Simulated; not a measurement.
Values are calculated unless marked as measured or tabulated.
U, configuration [Rn] 5f3 7s2 7p1 (not the ground configuration). Code: a radial shooting solver on a logarithmic mesh with Libxc functionals. Model: Dirac Kohn-Sham, LDA (Slater exchange, Perdew-Wang correlation), spin-unpolarised, spherical densities, finite nucleus; open shells are shared between the two j in proportion to 2j + 1; Fermi nuclear charge, rms radius 5.8571 fm.

Radial electron density D(r) = 4 pi r^2 rho(r):

```
   r/bohr * D(r) (the largest magnitude, 178, reaches the edge; | marks zero)
0.0005464 |  *
0.0006463 |   *
0.0007585 |    *
0.0008972 |     *
 0.001061 |       *
 0.001256 |        *
 0.001473 |           *
 0.001743 |             *
 0.002062 |                *
 0.002439 |                   *
 0.002862 |                       *
 0.003386 |                           *
 0.004005 |                               *
   0.0047 |                                   *
  0.00556 |                                      *
 0.006577 |                                         *
  0.00778 |                                           *
  0.00913 |                                           *
   0.0108 |                                          *
  0.01278 |                                         *
  0.01511 |                                       *
  0.01774 |                                      *
  0.02098 |                                       *
  0.02482 |                                          *
  0.02936 |                                               *
  0.03445 |                                                   *
  0.04075 |                                                      *
  0.04821 |                                                     *
  0.05657 |                                                 *
  0.06692 |                                            *
  0.07917 |                                            *
  0.09365 |                                                *
   0.1099 |                                                    *
     0.13 |                                                   *
   0.1538 |                                           *
   0.1819 |                                   *
   0.2135 |                                *
   0.2525 |                                   *
   0.2987 |                                     *
   0.3506 |                                 *
   0.4147 |                       *
   0.4906 |               *
   0.5803 |            *
    0.681 |           *
   0.8056 |         *
   0.9529 |      *
    1.127 |    *
    1.323 |   *
    1.565 |  *
    1.851 | *
     2.19 |*
     2.57 |*
     3.04 *
    3.596 *
     4.22 *
    4.992 *
    5.905 *
    6.985 *
    8.197 *
    9.697 *
    11.47 *
    13.57 *
    15.92 *
```

D(r) has 4 maxima, at r = 0.00884, 0.0421, 0.117, 0.292 bohr, and minima at 0.0180, 0.0743, 0.208 bohr, inside which lie 2.06, 10.90, 30.14 electrons.

The run behind this needed 0.27 s (wall time) on one thread (processor not recorded).
